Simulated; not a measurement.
The numbers below are computed, except where a source is named.
Species: the thorium ion Th25+. Configuration: [Kr] 4d10 4f14 5s2 5p3.

Code: a radial shooting solver on a logarithmic mesh with Libxc functionals. Model: Dirac Kohn-Sham, LB94 model potential, spin-unpolarised, spherical densities, finite nucleus; open shells fill j = l - 1/2 first; Fermi nuclear charge, rms radius 5.7848 fm.

Energy parts (hartree):
| part | energy |
|---|---|
| kinetic | 31893.7837 |
| electron-nucleus | -66025.4087 |
| Hartree | 8294.9517 |
(The LB94 potential has no energy functional, so no total or exchange-correlation energy is given.)

Orbitals (lengths in bohr, moments of r in powers of bohr; <r^-3> diverges for s and p1/2; r(90%) holds 90 % of the orbital's charge):
| orbital | occ. | eigenvalue (hartree) | <r^-3> | r(90%) | <r^4> |
|---|---|---|---|---|---|
| 1s1/2 | 2 | -4066.493 | - | 0.0260 | 2.193e-07 |
| 2s1/2 | 2 | -773.4297 | - | 0.0922 | 0.00003000 |
| 2p1/2 | 2 | -747.4419 | - | 0.0799 | 0.00001720 |
| 2p3/2 | 4 | -620.3075 | 32830 | 0.0931 | 0.00003142 |
| 3s1/2 | 2 | -211.3178 | - | 0.224 | 0.001065 |
| 3p1/2 | 2 | -199.2372 | - | 0.216 | 0.0009032 |
| 3p3/2 | 4 | -170.0820 | 8077 | 0.240 | 0.001399 |
| 3d3/2 | 4 | -150.4019 | 1438 | 0.215 | 0.0008889 |
| 3d5/2 | 6 | -144.3970 | 1120 | 0.222 | 0.001009 |
| 4s1/2 | 2 | -69.83101 | - | 0.473 | 0.02166 |
| 4p1/2 | 2 | -64.38080 | - | 0.476 | 0.02201 |
| 4p3/2 | 4 | -56.81052 | 2116 | 0.524 | 0.03257 |
| 4d3/2 | 4 | -47.94792 | 355.0 | 0.532 | 0.03392 |
| 4d5/2 | 6 | -46.52819 | 269.3 | 0.547 | 0.03774 |
| 4f5/2 | 6 | -34.90826 | 67.01 | 0.551 | 0.03822 |
| 4f7/2 | 8 | -34.53397 | 62.95 | 0.558 | 0.04013 |
| 5s1/2 | 2 | -31.39784 | - | 0.909 | 0.3031 |
| 5p1/2 | 2 | -29.14345 | - | 0.937 | 0.3397 |
| 5p3/2 | 1 | -26.91079 | 642.1 | 1.01 | 0.4613 |

The highest occupied level is 5p3/2 at -732.28 eV. The density falls to 0.001 e/bohr^3 at r = 1.51 bohr. The electron density at the nucleus is 5.223e+06 e/bohr^3. For comparison, the ionisation energy in NIST's Atomic Spectra Database is 750 eV (theoretical). In exact Kohn-Sham theory the highest level is minus the ionisation energy, but local and semilocal functionals leave it too shallow, through self-interaction and a potential that decays too fast; potentials with the right tail come closer. Summed over all electrons, <r^2> = 7.748 bohr^2, which gives a Langevin (diamagnetic) susceptibility term of -6.14 x 10^-6 cm^3/mol.

Beside tabulated values, note that spin-unpolarised runs miss the spin-polarisation part of the exchange energy of open shells.

Run time: the calculation behind this took 0.15 s of wall time on one thread (processor not recorded).
